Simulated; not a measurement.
Consider the ligand exchange at the Si–C bond: `BC[SiH]1CC1` + H–F → `F[SiH]1CC1` + `BC`.

Gas-phase electronic energies from the program, PBE0-D4/def2-TZVP geometries. CCSD(T)/CBS is the MP2 limit (def2-TZVPP, def2-QZVPP) plus CCSD(T) − MP2 in def2-TZVPP, frozen cores. This one scheme is used for every species. DFT in def2-TZVPP. HSE06 is defined as in plane-wave codes. One conformer a species, not always the lowest.

```
         level  ΔE (kcal/mol)
       PBE0-D4          -21.7
      HSE06-D4          -21.6
      BHLYP-D4          -29.0
        B2PLYP          -27.8
       r2SCANh          -25.1
     CAM-B3LYP          -30.5
 HF/def2-TZVPP          -37.1
CCSD/CBS(def2)          -26.4
```

**Question.** What does CCSD(T)/CBS give? (Best estimate.)

**Answer.** The program gave: -24.2 kcal/mol. The listed levels differ from it by 2.5, 2.6, -4.8, -3.6, -0.9, -6.3, -12.9, -2.2 kcal/mol.

Largest T1 diagnostic among the species: 0.012.

In def2-TZVPP, CCSD(T) changes the Hartree–Fock value by +12.7 kcal/mol (the triples alone add +2.2 kcal/mol) and MP2 changes it by +13.9 kcal/mol. The D4 term adds +3.2 kcal/mol with B3LYP and +1.8 kcal/mol with PBE0; it sums over pairs of atoms, weighted by their polarisabilities, and B3LYP, whose exchange is more repulsive, gets the larger term. From PBE to PBE0 (25 % exact exchange), in def2-TZVPP and without D4, ΔE moves by −1.3 kcal/mol.

B3LYP here is the variant with VWN-RPA as its local correlation; programs differ in this.

CCSD(T)/CBS has its own doubt, a few kJ/mol and more with outer-core shells, so smaller differences from it don't rank the levels.

Wall-clock times of runs on species here (2 to 14 atoms): BHLYP-D4/def2-TZVPP single point (4 runs), 0.2 to 4.2 s each; PBE0-D4/def2-TZVP vibrational analysis (4 runs), 1.2 s to 4.2 min each. They ran on 2 to 4 threads of Intel Xeon Platinum 8259CL or virtual AMD Turin (where recorded). Some hosts were shared with other jobs. The program was a development build.
